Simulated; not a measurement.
Coupled-cluster diagnostics for GeH2Me(NHMe) (C2H9GeN).

Geometry of the singlet (PBE-D4/def2-SVP):

```xyz
13

C    -0.0025   -0.0498   -2.2738
C    -0.0644    0.4819    2.1444
Ge    0.2908   -0.7006   -0.4469
N    -0.2176    0.6623    0.7088
H     1.7948   -0.9609   -0.1508
H    -0.4892   -2.0442   -0.2254
H     0.3460   -0.7995   -3.0109
H     0.5522    0.8950   -2.4326
H    -1.0803    0.1352   -2.4522
H    -1.1373    1.0494    0.4718
H    -0.7490   -0.2690    2.6154
H     0.9728    0.1555    2.3724
H    -0.2164    1.4448    2.6798
```

Correlated methods freeze 12 core orbitals; core or outer-core shells of Ge are correlated, in sets that lack core-valence functions.

(1) Estimate the CCSD(T) correlation energy, the shares of MP2 and (T), T1 and the reference's ⟨S²⟩ for: charge 0, singlet, own geometry in def2-SVP; and the rough time on 2 threads of Intel Xeon Platinum 8259CL on a shared host.

Answers

(1) 
| state | basis | correlation (eV) | MP2 share (%) | (T) share (%) | T1 | ⟨S²⟩ (pure) | wall time |
| --- | --- | --- | --- | --- | --- | --- | --- |
| charge 0, singlet, own geometry | def2-SVP | -20.930 | 91.1 | 2.7 | 0.009 | 0.00 (0.00) | 15 s |
Customary marks for T1 are 0.02 (closed shells), 0.045 (open shells) and about 0.05 (3d metals). T1 stays under 0.02 throughout.
